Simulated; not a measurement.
Family: Si29H36 with surface Si-H replaced by Si-CH3. All species are isolated molecules in the gas phase. Each species was relaxed from one start; no search for lower structures was made at this level.

The HOMO–LUMO gap from two functionals at the same geometries (PBE-D3(BJ)/def2-SVP), both: PBE-D3(BJ)/def2-SVP and PBE0-D3(BJ)/def2-SVP.

```tsv
species	PBE0-D3(BJ)/def2-SVP (eV)
0 of 12 monohydride sites (Si29H36 nanodot)	5.35
1 of 12 monohydride sites (Si29H35(CH3)1 nanodot, groups spread as far apart as possible)	5.32
2 of 12 monohydride sites (Si29H34(CH3)2 nanodot, groups spread as far apart as possible)	5.32
4 of 12 monohydride sites (Si29H32(CH3)4 nanodot, groups spread as far apart as possible)	5.30
6 of 12 monohydride sites (Si29H30(CH3)6 nanodot, groups spread as far apart as possible)	5.27
```

Question: What does PBE-D3(BJ)/def2-SVP give for each?

Answer: 
- 0 of 12 monohydride sites (Si29H36 nanodot): 3.78
- 1 of 12 monohydride sites (Si29H35(CH3)1 nanodot, groups spread as far apart as possible): 3.76
- 2 of 12 monohydride sites (Si29H34(CH3)2 nanodot, groups spread as far apart as possible): 3.75
- 4 of 12 monohydride sites (Si29H32(CH3)4 nanodot, groups spread as far apart as possible): 3.73
- 6 of 12 monohydride sites (Si29H30(CH3)6 nanodot, groups spread as far apart as possible): 3.71
Over these rows, drawn at random from the members with no instability flagged (it was tested for open shells, ions and some series alone), PBE minus PBE0-D3(BJ): mean -1.57 eV, from -1.57 eV to -1.57 eV.
